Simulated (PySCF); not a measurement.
Run record: excited-state job, `C#C[C@H](C)C#[N+][AlH3-]`.

Method: TDDFT wB97X-D/def2-SVPD, vertical, gas phase, core orbitals frozen in the response (PySCF 2.14.0, density-fitted response routines). Geometry: GFN2-xTB. The input is one job of a driver script: a line of settings, then coordinates in Å.

Command:
```bash
OMP_NUM_THREADS=1 python probes_run.py task.json out
```

Input:
```
{"job": {"kind": "uv", "xc": "wB97X-D", "basis": "def2-SVPD", "nstates": 8, "ntriplets": 3}, "charge": 0, "multiplicity": 1}
C     -2.167655     2.310037     0.036930
C     -1.678857     1.264850    -0.276225
C     -1.087118    -0.022096    -0.624536
C     -1.388983    -1.090182     0.441602
C      0.336645     0.142667    -0.719925
N      1.475691     0.272671    -0.757758
Al     3.122365    -0.355479     0.170266
H     -2.607982     3.224568     0.303031
H     -1.471552    -0.343908    -1.602334
H     -0.930403    -2.036070     0.163963
H     -0.993126    -0.778737     1.405417
H     -2.465065    -1.221337     0.526287
H      4.295389     0.266507    -0.646198
H      2.803953    -1.891034    -0.012744
H      2.752283     0.265532     1.570313
```

Output:
```
coarse grid: 13080 points
cycle   1  E = -491.9001921034  dE =  8.620e-01  |g| = 5.708e-01  |ddm| = 7.532e+00
cycle   2  E = -491.8302171081  dE =  6.997e-02  |g| = 8.737e-01  |ddm| = 2.040e+00
cycle   3  E = -491.9916587625  dE = -1.614e-01  |g| = 8.532e-02  |ddm| = 1.101e+00
cycle   4  E = -491.9932823569  dE = -1.624e-03  |g| = 3.747e-02  |ddm| = 2.894e-01
cycle   5  E = -491.9936261785  dE = -3.438e-04  |g| = 7.372e-03  |ddm| = 1.201e-01
cycle   6  E = -491.9936359933  dE = -9.815e-06  |g| = 4.449e-03  |ddm| = 2.414e-02
cycle   7  E = -491.9936411423  dE = -5.149e-06  |g| = 6.685e-04  |ddm| = 1.281e-02
final grid: 121904 points
cycle   8  E = -492.0682583749  dE = -8.322e-05  |g| = 5.610e-03  |ddm| = 1.858e-01
cycle   9  E = -492.0682558776  dE =  2.497e-06  |g| = 6.779e-03  |ddm| = 2.206e-02
cycle  10  E = -492.0682650588  dE = -9.181e-06  |g| = 1.364e-03  |ddm| = 7.612e-03
cycle  11  E = -492.0682654404  dE = -3.816e-07  |g| = 3.844e-04  |ddm| = 2.357e-03
cycle  12  E = -492.0682654771  dE = -3.664e-08  |g| = 1.538e-04  |ddm| = 1.241e-03
cycle  13  E = -492.0682654828  dE = -5.737e-09  |g| = 3.820e-05  |ddm| = 3.270e-04
cycle  14  E = -492.0682654833  dE = -4.898e-10  |g| = 7.905e-06  |ddm| = 1.135e-04
converged SCF energy = -492.0682654833

Static polarisability (au): isotropic 94.579, principal 76.812 90.512 116.412

Singlet excitations
state   eV       nm        f      main configurations
  1   5.5386    223.9   0.01549   H->L 0.84
  2   5.7533    215.5   0.00040   H-1->L 0.53, H->L+1 0.30
  3   5.8937    210.4   0.04223   H-1->L+1 0.40, H-1->L 0.31, H->L+1 0.17
  4   5.9692    207.7   0.08615   H-1->L+1 0.45, H->L+1 0.36, H-1->L 0.09
  5   6.5389    189.6   0.00074   H-2->L 0.37, H-2->L+1 0.28, H-2->L+4 0.13
  6   6.7641    183.3   0.02305   H->L+2 0.47, H->L+6 0.17
  7   6.8697    180.5   0.00305   H-3->L 0.29, H-2->L+3 0.23, H-3->L+1 0.13
  8   6.9015    179.6   0.03939   H-1->L+2 0.35, H-1->L+6 0.20, H-1->L+8 0.14

Triplet excitations (Tamm-Dancoff, eV): 5.3486 5.4174 5.5523
```

The SCF starts on a coarse grid where the log names one; the energy can jump when the final grid takes over, and dE then counts from the start density on the new grid. H and L stand for HOMO and LUMO; the number after each pair is its weight.

Question: How does the lowest singlet excitation compare with the HOMO–LUMO gap?

Answer: HOMO -9.11 eV and LUMO 0.54 eV give a gap of 9.65 eV; S1 at 5.54 eV lies 4.11 eV below it.

Question: Give the mean polarisability as a volume in Å³, and the ratio of the largest to the smallest principal value.

Answer: 94.579 au × 0.148185 = 14.02 Å³; 116.412/76.812 = 1.52.

In short: HOMO -9.11 eV, LUMO 0.54 eV; lowest singlet 5.54 eV; lowest triplet 5.35 eV (Tamm–Dancoff); mean polarisability 94.6 au.

Question: How long does this job take on Arm Neoverse N1, one thread, shared host with 64 logical CPUs at a one-minute load of 60? And the peak memory of the process?

Answer: About 72 s, with 0.89 GiB resident at the peak, the Python interpreter and its libraries included.
Labels such as C1 count atoms from 1, the log's own numbers from 0.

wB97X-D is run here without its empirical dispersion term; that term would change no orbital, density or response property at a fixed geometry.
